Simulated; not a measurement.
Reactions of CH5FO2Si2 (`O=C([SiH3])O[SiH2]F`).

Program: an electronic-structure code. Geometries: PBE0-D4/def2-TZVP. ΔE: electronic, gas phase. CCSD(T)/CBS adds triple-zeta CCSD(T) − MP2 to the extrapolated MP2 energy (def2 sets, frozen cores). This one scheme is used for every species. For Mg, Se outer-core shells are correlated without core-valence functions, which leaves a few kJ/mol of doubt a bond. Scalar relativity is left out up to krypton. Each species was taken in one conformer, which may not be the lowest.

Problem. Order these by ΔE at CCSD(T)/CBS, lowest first. (Best estimate.)
A. `O=C([SiH3])O[SiH2]F` + `C[SiH2]O[SiH3]` → `C[SiH2]O[SiH2]F` + `O=C([SiH3])O[SiH3]`
B. `O=C([SiH3])O[SiH2]F` + `C[O][Mg][OH]` → `C[O][Mg][O][SiH3]` + `O=CO[SiH2]F`
C. `O=C([SiH3])O[SiH2]F` + ethylmethylamine → `CCN[SiH3]` + `CC(=O)O[SiH2]F`
D. `O=C([SiH3])O[SiH2]F` + `CC(N)N` → `CC(N)N[SiH3]` + `O=CO[SiH2]F`
E. `O=C([SiH3])O[SiH2]F` + H₂Se → `O=C([SiH3])[SeH]` + `O[SiH2]F`
F. `O=C([SiH3])O[SiH2]F` + `CC[SiH2][SiH3]` → `CC[SiH2][SiH2]F` + `O=C([SiH3])O[SiH3]`

Solution. B (-33.0 kcal/mol), C (-28.4 kcal/mol), D (-13.6 kcal/mol), A (-2.5 kcal/mol), E (+3.0 kcal/mol), F (+6.6 kcal/mol).

Largest T1 diagnostic: 0.016, for `O=C([SiH3])O[SiH3]`.

Wall-clock times of runs on species here (3 to 15 atoms): PBE0-D4/def2-TZVP relaxation (17 runs), 3.7 s to 4 min each; PBE0-D4/def2-TZVP vibrational analysis (12 runs), 4.5 s to 6.1 min each. They ran on 2 to 4 threads of various AMD EPYC, Arm Neoverse and Intel Xeon processors (where recorded). Some hosts were shared, and the program was a development build.
